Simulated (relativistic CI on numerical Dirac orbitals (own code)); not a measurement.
What each ingredient does to the levels of Lv⁹⁷⁺

Base calculation: Dirac-Coulomb-Breit CI, separate exchange-only KLI orbitals for each configuration, model QED (radiative potential, 1s self-energy scaled to tabulated hydrogen-like ionisation energies up to Z = 110 and extrapolated), unscaled Slater integrals.

CI space (outside the closed core [Ne]): 3s2.3p6.3d, 3s2.3p5.3d2, 3s.3p6.3d2, 3s2.3p6.4s, 3s2.3p6.4p, 3s2.3p6.4d, 3s2.3p5.3d.4s, 3s2.3p6.4f, 3s2.3p5.3d.4p, 3p6.3d3, 3p5.3d4, 3p5.3d3.4s. Double excitations out of closed p, d and f shells are left out; levels of such configurations are missing from the list, as are those of other unlisted configurations, and high levels can miss mixing partners. These lack a partner that the ground configuration has and come out too high: 3s2.3p5.3d.4p.

Variants: (1) configuration mixing switched off. Shifts of the energy above 3s2.3p6.3d 2D_3/2, in eV, for the lowest level and the first level of each name with at least 55 % of one term (blank where a level changes its place among those of its configuration and J or its character, or is not in the variant):

```tsv
Level	Base	Δ(1)
3s2.3p6.3d 2D_3/2	0.00	0.00
3s2.3p5.3d2 4D°_1/2	475.05	-1.35
3s2.3p6.3d 2D_5/2	614.71	-0.15
3s2.3p5.3d2 4G°_9/2	1070.38	-1.35
3s2.3p5.3d2 2H°_11/2	1087.15	-1.35
3s2.3p5.3d2 2G°_9/2	1120.43	-1.35
3s2.3p5.3d2 2F°_5/2	1165.66	-1.05
3s2.3p5.3d2 2P°_1/2	1175.54	-1.34
3s2.3p5.3d2 4G°_11/2	1681.67	-1.35
3s.3p6.3d2 4F_3/2	4481.56	-1.46
3s2.3p5.3d2 2H°_9/2	4671.24	-1.35
3s.3p6.3d2 4F_7/2	5089.26	-1.43
3s.3p6.3d2 4F_5/2	5095.10	-1.45
3s.3p6.3d2 4P_3/2	5108.70	-1.45
3s.3p6.3d2 2G_9/2	5117.07	-1.36
3s.3p6.3d2 2G_7/2	5135.07	-1.35
3s.3p6.3d2 2P_3/2	5142.75	-1.06
3s.3p6.3d2 2P_1/2	5153.78	-0.98
3s2.3p6.4s 2S_1/2	5513.58	+0.87
3s2.3p6.4p 2P°_1/2	5684.09	+0.09
```

At this charge energies of transitions that change n are usually good to better than 1 %, and those within a shell (Δn = 0) to a few per cent.

Ionisation energy from the two ground configurations alone: base 16141.3 eV.

LS names give the leading component of a level, which can be under half, so a name can repeat, a term be missing and a line seem to break the LS rules.

Time and hardware: of two timed runs behind this, the shorter took 0.87 s of wall time and the longer 0.97 s, on one thread of Arm Neoverse N1. The hosts were shared with other jobs, which can slow a run.
